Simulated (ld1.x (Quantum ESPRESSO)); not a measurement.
**Ac (Z = 89) PAW: all-electron and pseudo phase curves**

ld1.x (Quantum ESPRESSO) 7.5 input, shortened:

```
&input
   title='Ac', zed=89., rel=2, dft='PZ', iswitch=3,
   config='[Rn] 5f-2 6d1 7s2 7p0', rel_dist='average'
 /
 &inputp
   pseudotype=3, lpaw=.true., tm=.true., lloc=-1, rcloc=1.85,
   nlcc=.true., new_core_ps=.true., rcore=0.65,
   which_augfun='PSQ', rmatch_augfun_nc=.true.
 /
8
6S  1  0   2.00   0.00  2.40  3.15  0.0
7S  2  0   2.00   0.00  2.40  3.15  0.0
6P  2  1   6.00   0.00  2.90  4.00  0.0
7P  3  1   0.00   0.00  2.90  4.00  0.0
5D  3  2  10.00   0.00  1.25  1.40  0.0
6D  4  2   1.00   0.00  1.25  1.40  0.0
5F  4  3  -2.00   0.15  3.10  4.10  0.0
5F  4  3  -2.00   2.10  3.10  4.10  0.0
 &test
   configts(1)='5d10 6s2 6p6 6d1 7s2 7p0'
 /
```

Open shells are filled in proportion to 2j + 1 (rel_dist='average').

The phase is arctan(r·u′/u) with u = r·R(r), unwrapped; energies in Ry, scanned from -8 to 5 Ry. A pole is an energy at which the radial function vanishes at the test radius. The pseudo phase is shifted by a multiple of π to meet the all-electron one at the reference energy, and phase errors are pseudo minus all-electron; the curves can meet again beyond the range given. Levels narrower than the energy grid can be missing from the lists of poles.

```json
{"channel": "p3/2", "radius (bohr)": "4.45", "reference energy (Ry)": "-0.08", "poles, all-electron": "-1.33, 1.21, 4.79", "poles, pseudo": "-1.33, -0.41, 0.43, 4.10", "unbroken range about the reference energy with phases within 0.05 rad": "-0.2 to 0.0", "phase error 1 Ry above the reference energy (rad)": "-0.475"}
{"channel": "d3/2", "radius (bohr)": "4.45", "reference energy (Ry)": "-0.19", "poles, all-electron": "0.04, 2.42", "poles, pseudo": "0.04, 2.42", "unbroken range about the reference energy with phases within 0.05 rad": "the whole range", "phase error 1 Ry above the reference energy (rad)": "+0.000"}
{"channel": "d5/2", "radius (bohr)": "4.45", "reference energy (Ry)": "-0.16", "poles, all-electron": "0.10, 2.52", "poles, pseudo": "0.10, 2.51", "unbroken range about the reference energy with phases within 0.05 rad": "the whole range", "phase error 1 Ry above the reference energy (rad)": "-0.000"}
{"channel": "f5/2", "radius (bohr)": "4.45", "reference energy (Ry)": "0.15", "poles, all-electron": "0.03, 1.72, 4.60", "poles, pseudo": "0.07, 1.75, 4.93", "unbroken range about the reference energy with phases within 0.05 rad": "0.1 to 0.4", "phase error 1 Ry above the reference energy (rad)": "+0.099"}
{"channel": "f7/2", "radius (bohr)": "4.45", "reference energy (Ry)": "0.15", "poles, all-electron": "0.07, 1.75, 4.64", "poles, pseudo": "0.07, 1.75, 4.30", "unbroken range about the reference energy with phases within 0.05 rad": "0.1 to 0.5", "phase error 1 Ry above the reference energy (rad)": "+0.025"}
```

The ghost test of this file was not conclusive.

Phases in the f7/2 channel:

```csv
E (Ry),all-electron,pseudo
-8.00,1.492,1.492
-7.52,1.490,1.490
-7.04,1.487,1.487
-6.56,1.484,1.484
-6.08,1.481,1.481
-5.60,1.478,1.478
-5.12,1.473,1.474
-4.64,1.469,1.469
-4.16,1.463,1.464
-3.68,1.457,1.457
-3.20,1.449,1.450
-2.72,1.439,1.441
-2.24,1.427,1.429
-1.76,1.411,1.413
-1.28,1.387,1.390
-0.80,1.347,1.353
-0.32,1.250,1.269
0.16,-1.780,-1.780
0.64,-2.512,-2.410
1.12,-4.407,-4.378
1.60,-4.673,-4.670
2.08,-4.789,-4.789
2.56,-4.953,-4.952
3.04,-6.343,-6.511
3.52,-7.639,-7.681
4.00,-7.778,-7.811
4.48,-7.838,-7.877
4.96,-7.884,-7.939
```

The calculation behind this took 4.6 s on one thread (processor not recorded).
